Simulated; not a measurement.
The osmium ion Os+, configuration [Xe] 4f14 5d6.25 6s0.75 (fractional occupations, a model configuration). All-electron calculation, scalar-relativistic Kohn-Sham, r2SCAN, spin-polarised, spherical densities, finite nucleus; open shells are filled with parallel spins first (spin-orbit coupling, left out, can overturn this in heavy ions); meta-GGA in the generalised Kohn-Sham scheme; Fermi nuclear charge, rms radius 5.4126 fm. Program: a radial shooting solver on a logarithmic mesh with Libxc functionals.

Unscreened Slater integrals over Kohn-Sham orbitals (cm^-1). They are taken over the spin-up orbitals. Empty in this configuration: 6p.

F0(6s,6s): 72839
F0(6s,5d): 84547
G2(6s,5d): 23117
F0(6s,4f): 95900
G3(6s,4f): 2875.5
F0(6s,5p): 90359
G1(6s,5p): 7178.4
F0(6s,6p): 61988
G1(6s,6p): 37232
F0(5d,5d): 113920
F2(5d,5d): 58182
F4(5d,5d): 38097
F0(5d,4f): 149250
F2(5d,4f): 32971
F4(5d,4f): 15160
G1(5d,4f): 11524
G3(5d,4f): 10367
G5(5d,4f): 8164.5
F0(5d,5p): 133100
F2(5d,5p): 63677
G1(5d,5p): 75239
G3(5d,5p): 46228
F0(5d,6p): 67850
F2(5d,6p): 22823
G1(5d,6p): 12292
G3(5d,6p): 9479.9
F0(4f,4f): 361700
F2(4f,4f): 176990
F4(4f,4f): 112130
F6(4f,4f): 80992
F0(4f,5p): 206260
F2(4f,5p): 64461
G2(4f,5p): 26559
G4(4f,5p): 21826
F0(4f,6p): 73936
F2(4f,6p): 7106.1
G2(4f,6p): 1743.9
G4(4f,6p): 1589.9
F0(5p,5p): 167630
F2(5p,5p): 90226
F0(5p,6p): 70832
F2(5p,6p): 15406
G0(5p,6p): 2848.6
G2(5p,6p): 3801.7
F0(6p,6p): 55362
F2(6p,6p): 29731

Derived for the open shells (J is the average intra-shell exchange parameter used in DFT+U). 5d: Racah B = F2/49 - 5 F4/441 = 755.5 cm^-1, C = 35 F4/441 = 3024 cm^-1, C/B = 4.00, F4/F2 = 0.655, J = (F2 + F4)/14 = 6877 cm^-1.

Timing: the calculation behind this took 0.35 s of wall time on one thread (processor not recorded).
